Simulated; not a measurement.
Kr IV, configuration [Ar] 3d10 4s2 4p2.5 5p0.5 (fractional occupations, a model configuration).

Method: scalar-relativistic Kohn-Sham, MS2 meta-GGA, spin-polarised, spherical densities, finite nucleus; open shells are filled with parallel spins first; meta-GGA in the generalised Kohn-Sham scheme; Fermi nuclear charge, rms radius 4.1884 fm; computed with a radial shooting solver on a logarithmic mesh with Libxc functionals.

Energy parts (eV):
total: -75838.942
kinetic: 77579.873
electron-nucleus: -181498.805
Hartree: 30669.341
exchange-correlation: -2589.350

Orbitals (lengths in bohr, moments of r in powers of bohr):
orbital,occ.,eigenvalue (eV),<r>,<r^2>
1s up,1,-14225.93,0.04146,0.002316
1s down,1,-14225.67,0.04146,0.002316
2s up,1,-1918.460,0.1831,0.03955
2s down,1,-1918.410,0.1831,0.03954
2p up,3,-1697.466,0.1601,0.03135
2p down,3,-1697.237,0.1601,0.03135
3s up,1,-313.2489,0.5279,0.3201
3s down,1,-313.0245,0.5281,0.3201
3p up,3,-242.1412,0.5391,0.3397
3p down,3,-241.8288,0.5389,0.3392
3d up,5,-126.0281,0.5542,0.3777
3d down,5,-125.5553,0.5520,0.3737
4s up,1,-64.3355,1.456,2.385
4s down,1,-60.1135,1.452,2.381
4p up,2.5,-47.7901,1.628,3.005
4p down,0,-43.7576,1.641,3.065
4d up,0,-24.7760,2.232,5.775
4d down,0,-21.6875,2.311,6.199
4f up,0,-11.0839,4.201,20.01
5s up,0,-21.7388,3.403,12.87
5p up,0.5,-17.6474,3.871,16.65

The highest occupied level is 5p up at -17.647 eV. The configuration is held as typed, so some empty levels lie below it. The electron density at the nucleus is 5.016e+04 e/bohr^3 (large components only). The spin density at the nucleus is -0.595 e/bohr^3 (1s -0.409, 2s 0.277, 3s 1.025, 4s -1.488). Spin moment in Bohr magnetons: 3.

Run on one thread of a shared host, so times are rough (Arm Neoverse V2): 0.16 s of CPU time, 0.16 s wall, 12 iterations on 2259 mesh points.
